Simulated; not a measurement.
input.yaml

```yaml
crystal:
  periodic: [false, false, false]
  atoms:
    - { symbol: B, position_ang: [0.0, 0.0, 0.0] }
    - { symbol: O, position_ang: [0.0, 0.0, 1.76] }
    - { symbol: H, position_ang: [-0.9095, -0.2814, 2.0971] }
    - { symbol: H, position_ang: [1.0305, 0.0, -0.595] }
    - { symbol: O, position_ang: [-1.2211, 0.0, -0.705] }
    - { symbol: H, position_ang: [-1.7308, -0.8467, -0.4965] }
    - { symbol: F, position_ang: [-0.2026, 1.5239, 0.5108] }
    - { symbol: H, position_ang: [-0.1409, 1.0599, 1.4702] }
basis:
  gaussian: { orbitals: def2-SVP }
hamiltonian:
  xc: pbe0
relax:
  f_tol: 0.15
  max_steps: 25
  restrain:
    - { distance: [0, 6], at: 2.52, k: 30.0 }
    - { distance: [7, 1], at: 2.21, k: 30.0 }
    - { distance: [0, 1], at: 1.41, k: 30.0 }
    - { distance: [7, 6], at: 0.92, k: 30.0 }
output:
  orbitals: {}
```

Launched with:

```bash
$ dft run input.yaml --threads 1 --pin off --max-ram 2048MiB --backend cpu --events-out ev --progress --plain --runs-dir out
```

Hardware: 1 thread of Arm Neoverse V2, on a shared host.

**Question.** Roughly how long does this run take, and how much memory?

**Answer.** 25 s, with a peak of 0.13 GiB, for 11 ionic steps.
